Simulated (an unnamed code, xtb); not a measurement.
One start, two levels: Al(Me)(OSiH3), ligands placed rigidly round Al1: bent 120.

```xyz
10

Al    -0.4459    -0.3906    -1.2800
C     -0.2242     1.5747    -1.7690
H      0.8035     1.8714    -1.5393
H     -0.8921     2.2644    -1.2478
H     -0.3693     1.7263    -2.8435
O     -0.1075    -0.9140     0.2914
Si     0.2406    -1.4326     1.8059
H     -0.0259    -0.3159     2.7119
H      1.6542    -1.8086     1.7989
H     -0.6333    -2.5752     2.0712
```
Charge 0, spin multiplicity 2.

With GFN2-xTB (xtb) the first stationary point (very flat minimum (lowest mode 8i cm⁻¹; its symmetry is not resolved)) lies 0.017 eV below the start; the intended bonds are there, in a shape that is bent, 130°; point group C1.

### Question
What does PBE0/def2-TZVP, unrestricted in the unnamed code give from the same start?

### Answer
The same connectivity: the first stationary point (minimum) lies 0.109 eV below the start; the intended bonds are there, in a shape that is bent, 117°; point group Cs.
Distances (Å): Al1–C2 1.968, Al1–O6 1.697, C2–H3 1.095, C2–H4 1.095, C2–H5 1.091, O6–Si7 1.625, Si7–H8 1.488, Si7–H9 1.488, Si7–H10 1.489; angles (°): C2–Al1–O6 116.8, Al1–C2–H3 109.1, Al1–C2–H4 109.1, Al1–C2–H5 112.9, H3–C2–H4 107.8, H3–C2–H5 108.9, H4–C2–H5 108.8, Al1–O6–Si7 163.3, O6–Si7–H8 110.0, O6–Si7–H9 110.0, O6–Si7–H10 111.1, H8–Si7–H9 108.7, H8–Si7–H10 108.5, H9–Si7–H10 108.5. GFN2-xTB: This xTB method has no spin polarisation; the multiplicity only sets the occupations.
PBE0: <S²> = 0.75. Bonds are judged by distance (1.2 times the sum of covalent radii, 1.32 for bridging hydrogen, 1.5 where pieces are held stiffly; atoms across a flat four-ring of two O, N, S or halogen bridges, and doubly bridged s-block atoms, are not joined).
